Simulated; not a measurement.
Db I, 105 electrons, occupied as [Hg] 5f14 6p5.5 6d3 7s2 7d0.5 (fractional occupations, a model configuration).

Method: Dirac Kohn-Sham, PBEsol, spin-unpolarised, spherical densities, point nucleus; open shells are shared between the two j in proportion to 2j + 1; computed with a radial shooting solver on a logarithmic mesh with Libxc functionals.

Energy parts (hartree):
total: -39783.0419
kinetic: 53883.9620
electron-nucleus: -107522.4314
Hartree: 14464.4566
exchange-correlation: -609.0291

Orbitals (lengths in bohr, moments of r in powers of bohr; r(90%) holds 90 % of the orbital's charge):
[
 {"orbital": "1s1/2", "occ.": "2", "eigenvalue (hartree)": "-5944.922", "r(90%)": "0.0208", "<r>": "0.01100", "small-component weight": "1.76e-01"},
 {"orbital": "2s1/2", "occ.": "2", "eigenvalue (hartree)": "-1171.441", "r(90%)": "0.0727", "<r>": "0.04530", "small-component weight": "4.28e-02"},
 {"orbital": "2p1/2", "occ.": "2", "eigenvalue (hartree)": "-1133.024", "r(90%)": "0.0621", "<r>": "0.03590", "small-component weight": "4.29e-02"},
 {"orbital": "2p3/2", "occ.": "4", "eigenvalue (hartree)": "-854.1102", "r(90%)": "0.0784", "<r>": "0.04810", "small-component weight": "3.38e-02"},
 {"orbital": "3s1/2", "occ.": "2", "eigenvalue (hartree)": "-307.7659", "r(90%)": "0.177", "<r>": "0.1192", "small-component weight": "1.49e-02"},
 {"orbital": "3p1/2", "occ.": "2", "eigenvalue (hartree)": "-290.5633", "r(90%)": "0.169", "<r>": "0.1111", "small-component weight": "1.49e-02"},
 {"orbital": "3p3/2", "occ.": "4", "eigenvalue (hartree)": "-224.1001", "r(90%)": "0.199", "<r>": "0.1329", "small-component weight": "1.22e-02"},
 {"orbital": "3d3/2", "occ.": "4", "eigenvalue (hartree)": "-198.8476", "r(90%)": "0.177", "<r>": "0.1136", "small-component weight": "1.21e-02"},
 {"orbital": "3d5/2", "occ.": "6", "eigenvalue (hartree)": "-186.6568", "r(90%)": "0.185", "<r>": "0.1198", "small-component weight": "1.15e-02"},
 {"orbital": "4s1/2", "occ.": "2", "eigenvalue (hartree)": "-84.47813", "r(90%)": "0.368", "<r>": "0.2564", "small-component weight": "5.68e-03"},
 {"orbital": "4p1/2", "occ.": "2", "eigenvalue (hartree)": "-76.49393", "r(90%)": "0.367", "<r>": "0.2531", "small-component weight": "5.57e-03"},
 {"orbital": "4p3/2", "occ.": "4", "eigenvalue (hartree)": "-58.05663", "r(90%)": "0.424", "<r>": "0.2938", "small-component weight": "4.54e-03"},
 {"orbital": "4d3/2", "occ.": "4", "eigenvalue (hartree)": "-46.02906", "r(90%)": "0.423", "<r>": "0.2862", "small-component weight": "4.31e-03"},
 {"orbital": "4d5/2", "occ.": "6", "eigenvalue (hartree)": "-42.87425", "r(90%)": "0.438", "<r>": "0.2975", "small-component weight": "4.09e-03"},
 {"orbital": "4f5/2", "occ.": "6", "eigenvalue (hartree)": "-27.02838", "r(90%)": "0.425", "<r>": "0.2782", "small-component weight": "3.74e-03"},
 {"orbital": "4f7/2", "occ.": "8", "eigenvalue (hartree)": "-26.12739", "r(90%)": "0.433", "<r>": "0.2835", "small-component weight": "3.65e-03"},
 {"orbital": "5s1/2", "occ.": "2", "eigenvalue (hartree)": "-20.38030", "r(90%)": "0.726", "<r>": "0.5149", "small-component weight": "2.05e-03"},
 {"orbital": "5p1/2", "occ.": "2", "eigenvalue (hartree)": "-17.00512", "r(90%)": "0.750", "<r>": "0.5281", "small-component weight": "1.94e-03"},
 {"orbital": "5p3/2", "occ.": "4", "eigenvalue (hartree)": "-12.01085", "r(90%)": "0.869", "<r>": "0.6120", "small-component weight": "1.53e-03"},
 {"orbital": "5d3/2", "occ.": "4", "eigenvalue (hartree)": "-7.21780", "r(90%)": "0.956", "<r>": "0.6598", "small-component weight": "1.30e-03"},
 {"orbital": "5d5/2", "occ.": "6", "eigenvalue (hartree)": "-6.49317", "r(90%)": "0.996", "<r>": "0.6872", "small-component weight": "1.21e-03"},
 {"orbital": "6s1/2", "occ.": "2", "eigenvalue (hartree)": "-3.24266", "r(90%)": "1.57", "<r>": "1.108", "small-component weight": "5.29e-04"},
 {"orbital": "6p1/2", "occ.": "1.83333", "eigenvalue (hartree)": "-2.17521", "r(90%)": "1.74", "<r>": "1.216", "small-component weight": "4.36e-04"},
 {"orbital": "6p3/2", "occ.": "3.66667", "eigenvalue (hartree)": "-1.32813", "r(90%)": "2.14", "<r>": "1.480", "small-component weight": "2.93e-04"},
 {"orbital": "5f5/2", "occ.": "6", "eigenvalue (hartree)": "-1.08149", "r(90%)": "1.38", "<r>": "0.8858", "small-component weight": "7.49e-04"},
 {"orbital": "5f7/2", "occ.": "8", "eigenvalue (hartree)": "-0.95845", "r(90%)": "1.42", "<r>": "0.9119", "small-component weight": "7.13e-04"},
 {"orbital": "7s1/2", "occ.": "2", "eigenvalue (hartree)": "-0.33371", "r(90%)": "4.31", "<r>": "2.961", "small-component weight": "6.95e-05"},
 {"orbital": "6d3/2", "occ.": "1.2", "eigenvalue (hartree)": "-0.25496", "r(90%)": "3.48", "<r>": "2.238", "small-component weight": "1.24e-04"},
 {"orbital": "6d5/2", "occ.": "1.8", "eigenvalue (hartree)": "-0.20661", "r(90%)": "3.80", "<r>": "2.427", "small-component weight": "1.05e-04"},
 {"orbital": "7p1/2", "occ.": "0", "eigenvalue (hartree)": "-0.15444", "r(90%)": "5.62", "<r>": "3.768", "small-component weight": "4.11e-05"},
 {"orbital": "7p3/2", "occ.": "0", "eigenvalue (hartree)": "-0.09191", "r(90%)": "7.34", "<r>": "4.844", "small-component weight": "2.53e-05"},
 {"orbital": "7d3/2", "occ.": "0.2", "eigenvalue (hartree)": "-0.01625", "r(90%)": "22.3", "<r>": "15.62", "small-component weight": "1.23e-06"},
 {"orbital": "7d5/2", "occ.": "0.3", "eigenvalue (hartree)": "-0.01599", "r(90%)": "22.5", "<r>": "15.84", "small-component weight": "1.22e-06"}
]

The highest occupied level is 7d5/2 at -0.435 eV. The configuration is held as typed, so some empty levels lie below it. Summed over all electrons, <r^2> = 216.7 bohr^2, which gives a Langevin (diamagnetic) susceptibility term of -172 x 10^-6 cm^3/mol.

Cost: the calculation behind this took 0.47 s of wall time on one thread (processor not recorded).
